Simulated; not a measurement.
Cu(NH3)2(NCS)2 (C2H6CuN4S2), relaxed as a doublet with UKS r2SCAN-D4/def2-SVP, starting from the GFN2-xTB geometry. Force threshold 0.03 eV/Å.

The relaxation made no stability test and no search for a lower SCF solution. No other spin state of charge 0 was run.

Start:

```xyz
15

Cu    0.013    0.014    0.043
N     1.569    1.328    0.852
H     2.310    0.805    1.302
H     1.239    2.055    1.474
H     1.937    1.752    0.006
N    -0.622   -0.259    2.119
H    -1.301   -1.008    2.028
H    -1.090    0.561    2.484
H     0.110   -0.547    2.755
N    -1.360   -1.223   -0.376
C    -1.813   -1.694   -1.361
S    -2.509   -2.394   -2.589
N     0.713    0.489   -1.649
C     0.494    0.205   -2.776
S     0.308   -0.084   -4.314
```

```
step  energy (eV)  largest force component (eV/Å)  SCF passes
   1  -74420.0425                           1.669          25
   2  -74420.1615                           0.435          26
   3  -74420.1853                           0.452          26
   4  -74420.1946                           0.190          28
   5  -74420.2039                           0.159          33
   6  -74420.2240                           0.040          30
   7  -74420.2366                           0.138          30
   8  -74420.2448                           0.152          25
   9  -74420.2547                           0.239          30
  10  -74420.2607                           0.280          30
  11  -74420.2636                           0.272          26
  12  -74420.2660                           0.189          27
  13  -74420.2675                           0.040          28
  14  -74420.2678                           0.010          28
  15  -74420.2681                           0.025          26
```

Force components are those of the run's own axes.

End:

| atom | x (Å) | y (Å) | z (Å) |
| --- | --- | --- | --- |
| Cu1 | 0.0580 | 0.0656 | 0.1832 |
| N2 | 1.8839 | 0.9136 | 0.8175 |
| H3 | 2.6166 | 0.2845 | 1.1532 |
| H4 | 1.8462 | 1.6992 | 1.4703 |
| H5 | 2.1920 | 1.2906 | -0.0834 |
| N6 | -0.9805 | 0.1079 | 2.0215 |
| H7 | -1.6516 | -0.6410 | 1.8291 |
| H8 | -1.5148 | 0.9459 | 2.2603 |
| H9 | -0.4659 | -0.1652 | 2.8612 |
| N10 | -0.8355 | -1.5724 | -0.2743 |
| C11 | -1.1880 | -2.1205 | -1.2833 |
| S12 | -1.6670 | -2.8909 | -2.6010 |
| N13 | 0.2607 | 0.9289 | -1.5215 |
| C14 | -0.0661 | 0.7038 | -2.6552 |
| S15 | -0.4878 | 0.4501 | -4.1774 |

By distances, no bond broke or formed. The bond that changes most is Cu1–N2, from 2.19 to 2.11 Å (atoms count from 1).

The force fell under the threshold at step 14, but the optimiser went on. No frequencies were taken in this run, so the end may be a saddle point.

Hardware: 4 threads of Arm Neoverse V2 on a shared host. Wall time 2.1 min.
